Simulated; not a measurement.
Results at the PBE0-D4/def2-TZVP geometry: size of the dipole moment (ωB97M-V/def2-TZVPP) 1.94 D; LUMO energy (PBE0/def2-TZVPP) 0.48 eV; LUMO energy (PBE/def2-TZVPP) -0.67 eV.

Q: Which molecule gave them?
A. `SCC1CO1`
B. `CC(C)CS`
C. `C#CS(C)=O`
D. `CC(=O)OC(C)(C)C`

A: D. The others give `CC(C)CS`: 1.57, 0.54, -0.37; `C#CS(C)=O`: 3.79, -0.77, -1.76; `SCC1CO1`: 1.27, 0.40, -0.55.

Wall times of runs on species here: PBE0-D4/def2-TZVP vibrational analysis (2 runs), 2.1 to 2.4 min each. They ran on 2 to 4 threads of Arm Neoverse V1 (where recorded). Some shared hosts; development build.
